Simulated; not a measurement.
The numbers below are computed, except where a source is named.
Species: neutral beryllium. Configuration: [He] 2s1.75 3s0.25 (fractional occupations, a model configuration).

Level of theory: Dirac Kohn-Sham, PBE, spin-unpolarised, spherical densities, point nucleus (a radial shooting solver on a logarithmic mesh with Libxc functionals).

Energy parts (Ry):
part                     energy
total                 -29.16102
kinetic                29.03684
electron-nucleus      -66.72848
Hartree                13.88321
exchange-correlation   -5.35259

Orbitals (lengths in bohr, moments of r in powers of bohr; r(90%) holds 90 % of the orbital's charge):
\begin{tabular}{lrrrrrr}
orbital & occ. & eigenvalue (Ry) & <r> & <r^4> & r(90%) & small-component weight \\ \hline
1s1/2 & 2 & -7.94023 & 0.4207 & 0.1578 & 0.759 & 1.79e-04 \\
2s1/2 & 1.75 & -0.49765 & 2.521 & 108.9 & 3.98 & 1.61e-05 \\
3s1/2 & 0.25 & -0.05415 & 10.35 & 23490 & 15.4 & 1.48e-06 \\
\end{tabular}

The highest occupied level is 3s1/2 at -0.737 eV. The density falls to 0.001 e/bohr^3 at r = 3.98 bohr. Summed over all electrons, <r^2> = 44.32 bohr^2, which gives a Langevin (diamagnetic) susceptibility term of -35.1 x 10^-6 cm^3/mol.

Time and hardware: the run behind this took 0.05 s (wall time) on one thread (processor not recorded).
